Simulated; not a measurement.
Consider the ligand exchange at the In–O bond: `C[O][In]([OH])[F]` + H–F → `[OH][In]([F])[F]` + CH₃OH.

Program: an electronic-structure code. Geometries: PBE0-D4/def2-TZVP. ΔE: electronic, gas phase. CCSD(T)/CBS adds triple-zeta CCSD(T) − MP2 to the extrapolated MP2 energy (def2 sets, frozen cores). This one scheme is used for every species. Functionals use def2-TZVPP. HSE06 is defined as in plane-wave codes. def2 core potentials past Kr. For In outer-core shells are correlated without core-valence functions, which leaves a few kJ/mol of doubt a bond. One conformer a species, not always the lowest.

Problem. Is it downhill or uphill in electronic energy at CCSD(T)/CBS, and by how much? (Estimate.)

Solution. The calculation gave: Downhill: ΔE = -24.4 kJ/mol.

Problem. What do these levels give: r2SCAN-D4, HSE06-D4, PBE, BHLYP, RPA@PBE/def2-TZVPP, MP2/def2-SVP? (An estimate is asked.)

Solution. The program gave: r2SCAN-D4 -33.8, HSE06-D4 -31.3, PBE -34.2, BHLYP -39.5, RPA@PBE/def2-TZVPP -25.5, MP2/def2-SVP -34.6 kJ/mol.

Problem. What do rigid-rotor, harmonic-oscillator terms from PBE0-D4/def2-TZVP frequencies (298.15 K, 1 bar) make of the CCSD(T)/CBS value? (Estimate.)

Solution. The program gave: ΔZPE = +6.6 kJ/mol, ΔH = -21.3 kJ/mol, ΔS = 10 J/(mol·K), ΔG = -24.3 kJ/mol. Modes under 50 cm⁻¹ make the entropy rough.

Largest T1 diagnostic among the species: 0.018.

At CCSD(T), def2-SVP lies −10.1 kJ/mol from the extrapolated value and def2-TZVPP −0.5 kJ/mol. In def2-TZVPP, CCSD(T) changes the Hartree–Fock value by +20.6 kJ/mol (the triples alone add +2.6 kJ/mol) and MP2 changes it by +24.2 kJ/mol. The D4 term adds +5.5 kJ/mol with B3LYP and +3.1 kJ/mol with PBE0; it sums over pairs of atoms, weighted by their polarisabilities, and B3LYP, whose exchange is more repulsive, gets the larger term.

B3LYP here is the variant with VWN-RPA as its local correlation; programs differ in this.

Wall times of runs on species here (2 to 9 atoms): CCSD(T)/def2-SVP single point (4 runs), 0.15 to 9.5 s each; PBE0-D4/def2-TZVPP single point (4 runs), 0.15 to 2.9 s each; r2SCAN-D4/def2-TZVPP single point (4 runs), 0.5 to 4.7 s each; PBE0-D4/def2-TZVP relaxation (4 runs), 0.76 to 34 s each; CCSD(T)/def2-TZVPP single point (4 runs), 0.25 s to 4.3 min each; PBE0-D4/def2-TZVP vibrational analysis (4 runs), 1.2 s to 2.3 min each. They ran on 2 to 4 threads of Arm Neoverse V1 (where recorded). Some hosts were shared, so the times are rough. The program was a development build.
